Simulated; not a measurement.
Db2+, 103 electrons, occupied as [Rn] 5f14 6d2 7s1.

Calculated with a radial shooting solver on a logarithmic mesh with Libxc functionals: Dirac Kohn-Sham, PBE, spin-unpolarised, spherical densities, point nucleus; open shells are shared between the two j in proportion to 2j + 1; speed of light set to 1370.36 atomic units (10 times the physical value, a model run).

Energy parts (eV):
total: -956815.56
kinetic: 958427.16
electron-nucleus: -2270085.99
Hartree: 369575.99
exchange-correlation: -14732.72

Orbitals (lengths in bohr, moments of r in powers of bohr; r(max) is where P^2 peaks; r(90%) holds 90 % of the orbital's charge):
1s1/2: occ. 2; eigenvalue (eV) -132405.0; r(max) 0.009530; <r^4> 1.912e-07; r(90%) 0.0255; <r> 0.01436; small-component weight 1.45e-03
2s1/2: occ. 2; eigenvalue (eV) -23618.64; r(max) 0.05142; <r^4> 0.00002923; r(90%) 0.0915; <r> 0.05980; small-component weight 3.31e-04
2p1/2: occ. 2; eigenvalue (eV) -22953.03; r(max) 0.03970; <r^4> 0.00001796; r(90%) 0.0811; <r> 0.05032; small-component weight 3.32e-04
2p3/2: occ. 4; eigenvalue (eV) -22905.23; r(max) 0.03979; <r^4> 0.00001808; r(90%) 0.0812; <r> 0.05043; small-component weight 3.32e-04
3s1/2: occ. 2; eigenvalue (eV) -6226.118; r(max) 0.1379; <r^4> 0.0009030; r(90%) 0.214; <r> 0.1474; small-component weight 1.18e-04
3p1/2: occ. 2; eigenvalue (eV) -5890.931; r(max) 0.1288; <r^4> 0.0007724; r(90%) 0.207; <r> 0.1393; small-component weight 1.18e-04
3p3/2: occ. 4; eigenvalue (eV) -5879.820; r(max) 0.1290; <r^4> 0.0007760; r(90%) 0.207; <r> 0.1395; small-component weight 1.17e-04
3d3/2: occ. 4; eigenvalue (eV) -5254.306; r(max) 0.09994; <r^4> 0.0004813; r(90%) 0.185; <r> 0.1202; small-component weight 1.17e-04
3d5/2: occ. 6; eigenvalue (eV) -5251.143; r(max) 0.09999; <r^4> 0.0004821; r(90%) 0.185; <r> 0.1203; small-component weight 1.17e-04
4s1/2: occ. 2; eigenvalue (eV) -1693.398; r(max) 0.2957; <r^4> 0.01585; r(90%) 0.436; <r> 0.3074; small-component weight 4.46e-05
4p1/2: occ. 2; eigenvalue (eV) -1531.344; r(max) 0.2913; <r^4> 0.01584; r(90%) 0.437; <r> 0.3049; small-component weight 4.37e-05
4p3/2: occ. 4; eigenvalue (eV) -1528.286; r(max) 0.2916; <r^4> 0.01591; r(90%) 0.437; <r> 0.3052; small-component weight 4.36e-05
4d3/2: occ. 4; eigenvalue (eV) -1224.630; r(max) 0.2777; <r^4> 0.01542; r(90%) 0.436; <r> 0.2972; small-component weight 4.16e-05
4d5/2: occ. 6; eigenvalue (eV) -1223.821; r(max) 0.2778; <r^4> 0.01544; r(90%) 0.436; <r> 0.2973; small-component weight 4.16e-05
4f5/2: occ. 6; eigenvalue (eV) -797.6167; r(max) 0.2298; <r^4> 0.01319; r(90%) 0.421; <r> 0.2769; small-component weight 3.84e-05
4f7/2: occ. 8; eigenvalue (eV) -797.3563; r(max) 0.2298; <r^4> 0.01320; r(90%) 0.421; <r> 0.2770; small-component weight 3.84e-05
5s1/2: occ. 2; eigenvalue (eV) -394.9216; r(max) 0.5875; <r^4> 0.2440; r(90%) 0.861; <r> 0.6128; small-component weight 1.56e-05
5p1/2: occ. 2; eigenvalue (eV) -326.7633; r(max) 0.5992; <r^4> 0.2818; r(90%) 0.894; <r> 0.6312; small-component weight 1.46e-05
5p3/2: occ. 4; eigenvalue (eV) -325.9524; r(max) 0.5998; <r^4> 0.2830; r(90%) 0.895; <r> 0.6319; small-component weight 1.46e-05
5d3/2: occ. 4; eigenvalue (eV) -203.7984; r(max) 0.6265; <r^4> 0.4051; r(90%) 0.981; <r> 0.6794; small-component weight 1.24e-05
5d5/2: occ. 6; eigenvalue (eV) -203.6125; r(max) 0.6267; <r^4> 0.4057; r(90%) 0.982; <r> 0.6796; small-component weight 1.24e-05
6s1/2: occ. 2; eigenvalue (eV) -69.7075; r(max) 1.240; <r^4> 6.052; r(90%) 1.93; <r> 1.358; small-component weight 3.53e-06
5f5/2: occ. 6; eigenvalue (eV) -54.0159; r(max) 0.6976; <r^4> 1.286; r(90%) 1.30; <r> 0.8459; small-component weight 8.12e-06
5f7/2: occ. 8; eigenvalue (eV) -53.9776; r(max) 0.6977; <r^4> 1.288; r(90%) 1.30; <r> 0.8461; small-component weight 8.12e-06
6p1/2: occ. 2; eigenvalue (eV) -49.8128; r(max) 1.341; <r^4> 9.486; r(90%) 2.16; <r> 1.504; small-component weight 2.85e-06
6p3/2: occ. 4; eigenvalue (eV) -49.6848; r(max) 1.342; <r^4> 9.539; r(90%) 2.16; <r> 1.506; small-component weight 2.84e-06
6d3/2: occ. 0.8; eigenvalue (eV) -20.8484; r(max) 1.701; <r^4> 39.57; r(90%) 3.10; <r> 2.066; small-component weight 1.45e-06
6d5/2: occ. 1.2; eigenvalue (eV) -20.8323; r(max) 1.702; <r^4> 39.65; r(90%) 3.10; <r> 2.067; small-component weight 1.45e-06
7s1/2: occ. 1; eigenvalue (eV) -16.6370; r(max) 2.995; <r^4> 210.3; r(90%) 4.70; <r> 3.305; small-component weight 6.08e-07

The highest occupied level is 7s1/2 at -16.637 eV. The density falls to 0.001 e/bohr^3 at r = 4.34 bohr.

Run on one thread of a shared host, so times are rough (Arm Neoverse V2): 0.21 s of CPU time, 0.21 s wall, 14 iterations on 2626 mesh points.
